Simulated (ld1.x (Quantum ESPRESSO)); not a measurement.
# Plane-wave convergence, RRKJ potential for Nb (Z = 41)

```json
{"Element": "Nb", "Generator": "ld1.x (Quantum ESPRESSO) 7.5", "Type": "norm-conserving RRKJ (Kleinman–Bylander form)", "Functional": "LDA (PZ)", "Relativity": "fully relativistic", "Frozen core": "[Ar] 3d10", "Valence charge": "13", "Reference configuration": "4s2 4p6 4d4 5s0.5 5p0 (charge +0.5)", "Partial waves": "4s (bound): rc 1.85 bohr; 4p (bound): rc 1.35 bohr; 4d (bound): rc 2.00 bohr", "Local potential": "the d channel", "Core correction": "a·sin(br)/r model core, default radius (core density twice the valence density)", "rho0": "0.02"}
```

Open shells are filled in proportion to 2j + 1 (rel_dist='average').

Occupied shells without a wave of their own: 5s. They enter only through the test configuration that unscreens the potential, and ld1.x also counts them in the model core charge.

The pseudo-atom Hamiltonian at the reference potential is diagonalised in spherical Bessel functions j_l(qr) that vanish at 20 bohr, with q² up to the cutoff. All-electron valence levels (Ry): 4s -4.5219, 5s -0.5065, 4p1/2 -2.8781, 5p1/2 -0.2631, 4p3/2 -2.7214, 5p3/2 -0.2531, 4d3/2 -0.4663, 4d5/2 -0.4545.

Task: How do the lowest levels (Ry) of each channel move with the cutoff, and are there ghosts?

Result:

```json
{"cutoff (Ry)": "8", "s #1": "-4.0151", "s #2": "-0.4539", "s #3": "-0.0825", "p1/2 #1": "-2.3218", "p1/2 #2": "-0.2165", "p3/2 #1": "-2.2295", "p3/2 #2": "-0.2119", "p3/2 #3": "-0.0279", "d3/2 #1": "-0.2160", "d5/2 #1": "-0.2160", "f #1": "0.0277", "f #2": "0.1302", "Σ f·Δε (mRy)": "5074.8"}
{"cutoff (Ry)": "15", "s #1": "-4.1576", "s #2": "-0.4625", "s #3": "-0.0839", "p1/2 #1": "-2.6975", "p1/2 #2": "-0.2471", "p3/2 #1": "-2.5351", "p3/2 #2": "-0.2379", "p3/2 #3": "-0.0342", "d3/2 #1": "-0.3522", "d5/2 #1": "-0.3522", "f #1": "0.0277", "f #2": "0.1301", "Σ f·Δε (mRy)": "2267.1"}
{"cutoff (Ry)": "25", "s #1": "-4.4227", "s #2": "-0.4887", "s #3": "-0.0884", "p1/2 #1": "-2.7163", "p1/2 #2": "-0.2486", "p3/2 #1": "-2.5563", "p3/2 #2": "-0.2393", "p3/2 #3": "-0.0345", "d3/2 #1": "-0.4401", "d5/2 #1": "-0.4401", "f #1": "0.0277", "f #2": "0.1301", "Σ f·Δε (mRy)": "1249.7"}
{"cutoff (Ry)": "40", "s #1": "-4.5190", "s #2": "-0.5007", "s #3": "-0.0905", "p1/2 #1": "-2.8090", "p1/2 #2": "-0.2549", "p3/2 #1": "-2.6538", "p3/2 #2": "-0.2458", "p3/2 #3": "-0.0360", "d3/2 #1": "-0.4562", "d5/2 #1": "-0.4562", "f #1": "0.0277", "f #2": "0.1301", "Σ f·Δε (mRy)": "411.2"}
{"cutoff (Ry)": "50", "s #1": "-4.5217", "s #2": "-0.5012", "s #3": "-0.0906", "p1/2 #1": "-2.8532", "p1/2 #2": "-0.2583", "p3/2 #1": "-2.6973", "p3/2 #2": "-0.2491", "p3/2 #3": "-0.0367", "d3/2 #1": "-0.4563", "d5/2 #1": "-0.4563", "f #1": "0.0277", "f #2": "0.1301", "Σ f·Δε (mRy)": "142.6"}
{"cutoff (Ry)": "70", "s #1": "-4.5217", "s #2": "-0.5013", "s #3": "-0.0906", "p1/2 #1": "-2.8760", "p1/2 #2": "-0.2603", "p3/2 #1": "-2.7193", "p3/2 #2": "-0.2509", "p3/2 #3": "-0.0370", "d3/2 #1": "-0.4563", "d5/2 #1": "-0.4563", "f #1": "0.0277", "f #2": "0.1301", "Σ f·Δε (mRy)": "9.0"}
{"cutoff (Ry)": "100", "s #1": "-4.5217", "s #2": "-0.5013", "s #3": "-0.0906", "p1/2 #1": "-2.8773", "p1/2 #2": "-0.2604", "p3/2 #1": "-2.7205", "p3/2 #2": "-0.2510", "p3/2 #3": "-0.0371", "d3/2 #1": "-0.4563", "d5/2 #1": "-0.4563", "f #1": "0.0277", "f #2": "0.1301", "Σ f·Δε (mRy)": "1.4"}
{"cutoff (Ry)": "140", "s #1": "-4.5217", "s #2": "-0.5013", "s #3": "-0.0906", "p1/2 #1": "-2.8775", "p1/2 #2": "-0.2604", "p3/2 #1": "-2.7207", "p3/2 #2": "-0.2510", "p3/2 #3": "-0.0371", "d3/2 #1": "-0.4563", "d5/2 #1": "-0.4563", "f #1": "0.0277", "f #2": "0.1301", "Σ f·Δε (mRy)": "0.2"}
{"cutoff (Ry)": "400", "s #1": "-4.5217", "s #2": "-0.5013", "s #3": "-0.0906", "p1/2 #1": "-2.8776", "p1/2 #2": "-0.2604", "p3/2 #1": "-2.7207", "p3/2 #2": "-0.2510", "p3/2 #3": "-0.0371", "d3/2 #1": "-0.4563", "d5/2 #1": "-0.4563", "f #1": "0.0277", "f #2": "0.1301", "Σ f·Δε (mRy)": "0.0"}
```

Result: no extra level below or beside the all-electron valence levels (s, p1/2, p3/2, d3/2, d5/2, f tested); 10 mRy is reached at 70 Ry and 1 mRy at 110 Ry.

ld1.x takes every shell without a wave as core, so the model core holds the 5s electrons as well and exchange and correlation see them twice. This cancels in the reference configuration, but the file is broken for other ones, and its errors say nothing about a proper core correction. Its largest configuration-test error is -325 meV.

Time and hardware: the run behind this took 2.2 s on one thread (processor not recorded).
